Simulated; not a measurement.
Program: an electronic-structure code.

input.yaml

```yaml
crystal:
  periodic: [false, false, false]
  atoms:
    - { symbol: C, position_ang: [-1.220593, -1.232884, -0.076926] }
    - { symbol: Si, position_ang: [-0.089488, -0.077576, 0.907239] }
    - { symbol: Br, position_ang: [0.710122, -1.30942, 2.631133] }
    - { symbol: B, position_ang: [0.71699, 1.58741, 0.397854] }
    - { symbol: C, position_ang: [0.914145, 1.13256, -0.989992] }
    - { symbol: H, position_ang: [-2.022819, -1.594371, 0.598034] }
    - { symbol: H, position_ang: [-0.667397, -2.120684, -0.443136] }
    - { symbol: H, position_ang: [-1.684174, -0.705798, -0.933217] }
    - { symbol: H, position_ang: [1.348546, 2.354638, 1.080469] }
    - { symbol: H, position_ang: [0.259804, 0.463502, -1.57411] }
    - { symbol: H, position_ang: [1.800163, 1.445625, -1.576748] }
basis:
  gaussian: { orbitals: def2-SVP }
hamiltonian:
  xc: blyp
  dispersion: d4
neb:
  order_check: false
  images: 7
  f_tol: 0.5
  max_iterations: 8
  final_atoms:
    - { symbol: C, position_ang: [-1.19199688, -1.26361315, -0.06643955] }
    - { symbol: Si, position_ang: [0.01031225, -0.16386121, 0.89654082] }
    - { symbol: Br, position_ang: [1.0418048, -1.52577718, 2.38375921] }
    - { symbol: B, position_ang: [0.7058243, 1.57469494, 0.47504694] }
    - { symbol: C, position_ang: [0.77494427, 1.24923012, -0.96091617] }
    - { symbol: H, position_ang: [-1.7702291, -0.67558427, -0.80507489] }
    - { symbol: H, position_ang: [-1.89672899, -1.7222715, 0.65661206] }
    - { symbol: H, position_ang: [-0.66005767, -2.08769381, -0.58236877] }
    - { symbol: H, position_ang: [1.3802982, 2.3022694, 1.15971568] }
    - { symbol: H, position_ang: [0.08189578, 0.61214899, -1.53550242] }
  initial_path: idpp
```

Launched with:

```bash
$ dft run input.yaml --threads 2 --pin off --max-ram 3072MiB --backend cpu --events-out ev --progress --plain --runs-dir out
```

Problem. What happens when this is run?

Solution. The program refused the input.

```
Error: invalid value for `neb.final_atoms`: lists 10 atoms but crystal.atoms has 11 — the final endpoint must contain the same atoms in the same order
```

The BLYP-D4/def2-SVP path search behind this (11 atoms in its input) lasted 0.02 s of wall time on 2 threads of Arm Neoverse V2. The host was shared, so the time is rough. The program was a development build.
